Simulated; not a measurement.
The gradient vanishes at this geometry of [PH4]+ (point group Td).

```xyz
5

P      0.0000     0.0000     0.0000
H      1.1518     0.0000     0.8144
H      0.0000     1.1518    -0.8144
H     -1.1518     0.0000     0.8144
H      0.0000    -1.1518    -0.8144
```
Charge +1, spin multiplicity 1.

Task: Is this stationary point a minimum or a saddle point for PBE-D3(BJ)/def2-TZVP, restricted? Give the evidence from the Hessian.

Result: Minimum. Modes (cm⁻¹): 939, 939, 939, 1091, 1091, 2431, 2484, 2484, 2484. The finite-difference Hessian keeps the D3 coordination weights fixed.
